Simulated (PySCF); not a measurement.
One of the candidates below gave these computed data.

All candidates are C3H8B (charge -1).

| technique | computed result |
| --- | --- |
| 1H NMR | chemical shifts (computed TMS as zero) by class: 6.72 (1 H), 5.04 (1 H), 1.45 (3 H), 1.15 (3 H) ppm [GIAO PBE0/pcSseg-1] |
| Rotational structure | rotational constants A, B, C: 32.975, 3.534, 3.345 GHz [PBE0-D3(BJ)/def2-SVP] |
| Couplings | largest of the computed one-bond spin–spin couplings (means over like bonds): 13C–1H +154.9, 13C–1H +126.2 (×3), 13C–1H +121.5, 11B–1H +88.8 (×3), 13C–13C +67.0, 13C–11B +56.9, 13C–13C +46.3 Hz [B3LYP/pcJ-1, spin–dipole term left out for some pairs] |
| 13C NMR | chemical shifts (computed TMS as zero) by class: 174.7 (1 C), 117.3 (1 C), 26.2 (1 C) ppm [GIAO PBE0/pcSseg-1] |
| NMR, other nuclei | isotropic shieldings of nuclei other than C and H, by class: 135 (1 B) ppm [GIAO PBE0/pcSseg-1] |

Electronic properties: PySCF, gas phase, density fitting. Levels stand in brackets. Geometry: PBE0-D3(BJ)/def2-SVP; no solvent, vibrations or thermal averaging. No diffuse functions stand in pcJ-1 and pcSseg-1, which bears on an anion's orbital energies. Each NMR value is the plain mean over a class of atoms that symmetry, rotation or inversion makes alike.

Question: Which candidate is it?
A. `[BH3-]/C=C/C`
B. `[BH3-]C(=C)C`
C. `[BH3-]/C=C\C`
D. `[BH3-]CC=C`
E. `C=C[BH2-]C`

Answer: A. It is `[BH3-]/C=C/C`. Numbering: `[BH3-:1]/[CH:2]=[CH:3]/[CH3:4]`. 3 carbons fall into 3 classes; from least to most shielded: alkene CH carbon [C2] (174.7 ppm), alkene CH carbon [C3] (117.3 ppm), allylic carbon [C4] (26.2 ppm). Hydrogen classes from least to most shielded: 1 H on an alkene CH carbon, C2 (6.72 ppm), 1 H on an alkene CH carbon, C3 (5.04 ppm), 3 H on an allylic carbon, C4 (1.45 ppm), 3 H on a four-coordinate boron, B1 (1.15 ppm). The other shieldings belong to: 135 ppm, four-coordinate boron [B1]. The couplings run between: +154.9 Hz, alkene CH carbon [C3] and its hydrogen; +126.2 Hz, allylic carbon [C4] and its hydrogen (with 2 like pairs); +121.5 Hz, alkene CH carbon [C2] and its hydrogen; +88.8 Hz, four-coordinate boron [B1] and its hydrogen (with 2 like pairs); +67.0 Hz, alkene CH carbon [C2] and alkene CH carbon [C3]; +56.9 Hz, alkene CH carbon [C2] and four-coordinate boron [B1]; +46.3 Hz, alkene CH carbon [C3] and allylic carbon [C4]. The optimised geometry has point group Cs and is an asymmetric top.

The others, at the same levels:
- `[BH3-]/C=C\C` fails: its computed 13C shifts are 172.6 (1 C), 118.8 (1 C), 18.5 (1 C) ppm, rotational constant A is 15.485 GHz (against 32.975 GHz) and smallest rotational constant is 3.898 GHz (against 3.345 GHz).
- `[BH3-]C(=C)C` fails: its computed 13C shifts are 186.0 (1 C), 106.7 (1 C), 34.0 (1 C) ppm, 1H shifts are 4.47 (1 H), 4.41 (1 H), 1.65 (3 H), 1.17 (3 H) ppm and rotational constant A is 9.021 GHz (against 32.975 GHz).
- `C=C[BH2-]C` fails: its computed 13C shifts are 186.7 (1 C), 108.8 (1 C), 7.2 (1 C) ppm, 1H shifts are 7.01 (1 H), 4.83 (1 H), 4.59 (1 H), 1.64 (2 H), -0.51 (3 H) ppm and rotational constant A is 21.249 GHz (against 32.975 GHz).
- `[BH3-]CC=C` fails: its computed 13C shifts are 170.8 (1 C), 96.7 (1 C), 36.4 (1 C) ppm, 1H shifts are 6.45 (1 H), 4.15 (1 H), 3.84 (1 H), 1.23 (2 H), 0.82 (3 H) ppm and rotational constant A is 20.457 GHz (against 32.975 GHz).

Each candidate is one conformer, not necessarily the lowest. The conformers computed, where there is a choice (atom-mapped SMILES and torsion angles):
- `[CH2:1]=[CH:2][BH2-:3][CH3:4]`: C1–C2–B3–C4 -125°
- `[BH3-:1][CH2:2][CH:3]=[CH2:4]`: B1–C2–C3–C4 115°

Wall time of the runs with 12 atoms in the input: PBE0/pcSseg-1 NMR shielding (4 runs), 4.9 to 6.4 s each; B3LYP/pcJ-1 indirect spin-spin coupling, 11 s; PBE0-D3(BJ)/def2-SVP geometry optimisation (5 runs), 9.5 to 14 s each. They ran on one thread (processor not recorded). The times give a sense of scale, and aren't a controlled comparison.
